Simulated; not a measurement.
Computed with an electronic-structure code on PBE0-D4/def2-TZVP structures; ΔE is electronic, products minus reactants. CCSD(T)/CBS is the MP2 limit (def2-TZVPP, def2-QZVPP) plus CCSD(T) − MP2 in def2-TZVPP, frozen cores. This one scheme is used for every species. Each species was taken in one conformer, which may not be the lowest. Close contacts that the SMILES don't draw, and that count in the energies: Al···F 2.03 Å in `N[SiH](F)[CH2][AlH2]`.

Reaction (formal exchange of groups at the Si–S bond): `CS[SiH](N)F` + `[CH3][AlH2]` → `N[SiH](F)[CH2][AlH2]` + CH₃SH

```json
{"level": "MP2/def2-TZVPP", "ΔE (kcal/mol)": "5.2"}
{"level": "SCS-MP2/def2-TZVPP", "ΔE (kcal/mol)": "5.3"}
```

Task: What does CCSD(T)/CBS give? (Estimate.)

Result: the program gave: +5.1 kcal/mol. The listed levels differ from it by 0.1, 0.2 kcal/mol.

Largest T1 diagnostic among the species: 0.011.

In def2-TZVPP, CCSD(T) changes the Hartree–Fock value by −3.6 kcal/mol (the triples alone add −0.3 kcal/mol) and MP2 changes it by −2.9 kcal/mol.

CCSD(T)/CBS has its own doubt, a few kJ/mol and more with outer-core shells, so smaller differences from it don't rank the levels.

Wall-clock times of runs on species here (6 to 12 atoms): PBE0-D4/def2-TZVPP single point (4 runs), 0.35 to 3.6 s each; CCSD(T)/def2-QZVPP single point (2 runs), 14 s to 6.2 min each. They ran on 2 to 4 threads of various AMD EPYC, Arm Neoverse and Intel Xeon processors (where recorded). Some hosts were shared, so the times are rough. The program was a development build.
